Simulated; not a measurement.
PBE against PBE0 for [WF5]+ (SMILES [F][W+]([F])([F])([F])[F]). Each level is taken at its own relaxed geometries (where no basis is named, def2-TZVP with def2 ECPs; DFT functionals carry a dispersion term only where D3 is named).

The structure compared is the lowest at PBE0 among those that both levels reach and that pass the checks made (modes over 15 cm⁻¹, clear bonding, no singlet with degenerate open orbitals and, where defined, T1 under 0.022 for singlets or 0.03 for open shells and <S²> within 0.1 of the pure value). Its geometry at PBE0:

```xyz
6

W      0.0000    -0.0001    -0.0001
F      1.1814    -0.7249     1.1542
F     -1.1816     0.7267    -1.1528
F      0.1383     1.5602     0.8401
F      1.0876    -0.3807    -1.3535
F     -1.2255    -1.1813     0.5120
```
Charge +1, spin multiplicity 1.

| quantity | PBE | r2SCAN | B3LYP (VWN5) | PBE0 | PBE − PBE0 |
|---|---|---|---|---|---|
| mean F–W bond of the singlet (Å) | 1.811 | 1.797 | 1.800 | 1.788 | +0.023 |
| highest mode of the singlet (cm⁻¹) | 780 | 814 | 812 | 834 | -54 |
| harmonic zero-point energy of the singlet (kcal/mol) | 7.60 | 7.87 | 7.85 | 8.01 | -0.41 |

From some starts the two end differently, for example:
- multiplicity 3: PBE gives same bonds, five-coordinate with largest angles of 133° and 133° (C4v minimum); PBE0 gives same bonds, five-coordinate with largest angles of 177° and 134° (Cs minimum, +97.5 kcal/mol above the structure compared).

Open shells are unrestricted. Singlets are unrestricted at PBE, r2SCAN, B3LYP (VWN5), PBE0. Only some starts were tried; other isomers or loose complexes may lie lower. Modes are matched by rank, not by symmetry. The multiplicity alone is fixed; the levels may sit in different spatial states. 

PBE0 is itself an approximate functional, so these are differences between two approximations. Differences are taken before rounding.
Like structures have the same bonds, angles within 12° and torsions within 30°; open shells and d-metal species must also agree within 0.045 Å and 12 % in the top mode, and such a diatomic may not be both longer by over 0.015 Å and stiffer by over 3 % at one level, to screen out the grossest mismatches of electronic state.
Spin–orbit coupling is left out, which matters for heavy atoms.
Bonds are judged by distance (1.2 times the sum of covalent radii, 1.32 for bridging hydrogen, 1.5 where pieces are held stiffly; atoms across a flat four-ring of two O, N, S or halogen bridges, and doubly bridged s-block atoms, are not joined).
